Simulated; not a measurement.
La I, 57 electrons, occupied as [Xe] 5d1 6s2. All-electron calculation, Dirac Kohn-Sham, SOGGA, spin-unpolarised, spherical densities, point nucleus; open shells are shared between the two j in proportion to 2j + 1. Program: a radial shooting solver on a logarithmic mesh with Libxc functionals.

Radial electron density D(r) = 4 pi r^2 rho(r):

r (bohr)  D(r) (e/bohr)
0.005091          31.64
0.007011          45.53
0.009579          60.12
0.01319           72.11
0.01817           76.10
0.02502           71.27
0.03418           66.60
0.04707           75.08
0.06481           93.37
0.08926           94.67
0.1229            75.57
0.1679            74.89
0.2313            83.35
0.3185            53.53
0.4386            29.55
0.5992            34.58
0.8251            23.70
1.136             10.50
1.565             7.351
2.155             3.876
2.944             1.473
4.054            0.8037
5.583            0.3544
7.689           0.06785
10.5           0.005128

D(r) has 4 maxima, at r = 0.0176, 0.0773, 0.219, 0.609 bohr, and minima at 0.0342, 0.144, 0.446 bohr, inside which lie 2.03, 11.19, 28.92 electrons.

Cost: the calculation behind this took 0.27 s (wall time) on one thread (processor not recorded).
